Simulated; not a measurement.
`OC(O)C[SiH3]` + `[NH2][AlH][Cl]` → `[SiH3][NH][AlH][Cl]` + `CC(O)O`  (ligand exchange at the Si–C bond)

Calculated with an electronic-structure code (gas phase, PBE0-D4/def2-TZVP geometries, no zero-point term in ΔE). CCSD(T)/CBS is the MP2 limit (def2-TZVPP, def2-QZVPP) plus CCSD(T) − MP2 in def2-TZVPP, frozen cores. DFT in def2-TZVPP. B3LYP here is the variant with VWN-RPA as its local correlation; programs differ in this. Each species was taken in one conformer, which may not be the lowest.

`OC(O)C[SiH3]`:

Z-matrix (Å, degrees):
```
C
O 1 1.405
C 1 1.517 2 106.7
O 1 1.398 2 111.5 3 123.9
H 1 1.097 2 110.5 3 -120.7
H 2 0.962 1 107.7 3 -178.2
Si 3 1.886 1 113.5 2 52.5
H 3 1.094 1 109.4 2 -68.3
H 3 1.093 1 108.7 2 174.8
H 4 0.965 1 107.9 2 -65.7
H 7 1.482 3 112.7 1 -78.5
H 7 1.487 3 109.1 1 160.5
H 7 1.493 3 110.1 1 43.0
```

`[NH2][AlH][Cl]`:

```xyz
6

N     0.079    0.099   -0.982
Al   -0.111   -0.220    0.734
Cl    0.377    1.325    2.067
H    -0.124   -0.567   -1.710
H     0.405    0.967   -1.376
H    -0.626   -1.604    1.267
```

`[SiH3][NH][AlH][Cl]`:

```xyz
9

Si   -0.646   -1.113   -0.611
N     0.057    0.463   -0.471
Al    0.810    1.307    0.891
Cl    0.938    0.331    2.737
H    -2.078   -1.037   -1.014
H     0.058   -1.935   -1.634
H    -0.542   -1.778    0.710
H     0.032    0.999   -1.330
H     1.372    2.764    0.722
```

`CC(O)O`:

Cartesian coordinates in Å:
```
C 0.040 0.852 -0.708
C 0.184 -0.119 0.437
O 0.777 -1.281 -0.077
O -1.037 -0.404 1.065
H -0.430 1.772 -0.361
H 1.016 1.087 -1.136
H -0.578 0.408 -1.494
H 0.801 0.310 1.236
H 0.872 -1.903 0.651
H -1.645 -0.723 0.388
```

Is it downhill or uphill in electronic energy at CCSD(T)/CBS, and by how much? (An estimate is asked.)

The calculation gave: Downhill: ΔE = -58.4 kJ/mol.

What do these levels give: BLYP-D4, B2PLYP, B3LYP, CAM-B3LYP, HF/def2-TZVPP, CCSD/CBS(def2)? (Estimate.)

The calculation gave: BLYP-D4 -56.1, B2PLYP -61.3, B3LYP -60.7, CAM-B3LYP -60.6, HF/def2-TZVPP -73.0, CCSD/CBS(def2) -60.2 kJ/mol.

Largest T1 diagnostic among the species: 0.011.

From PBE to PBE0 (25 % exact exchange), in def2-TZVPP and without D4, ΔE moves by −3.5 kJ/mol. Leaving LDA and LC-ωPBE aside and taking each functional with its dispersion term where it has one, the values, not all of them listed here, spread over 15.4 kJ/mol, from BHLYP-D4 to revPBE-D4. LDA lies +5.4 kJ/mol from PBE without D4.

Wall times of runs on species here (6 to 13 atoms): BLYP-D4/def2-TZVPP single point (4 runs), 0.95 to 3.9 s each; LC-wPBE/def2-TZVPP single point (3 runs), 2.7 to 4.8 s each; BHLYP-D4/def2-TZVPP single point (4 runs), 1.1 to 6 s each; PBE0-D4/def2-TZVPP single point (4 runs), 1.1 to 5.5 s each; PBE0-D4/def2-TZVP relaxation (4 runs), 18 to 74 s each; PBE0-D4/def2-TZVP vibrational analysis (4 runs), 23 s to 3.5 min each. They ran on 2 to 4 threads of Arm Neoverse V1 (where recorded). Some hosts were shared, and the program was a development build.
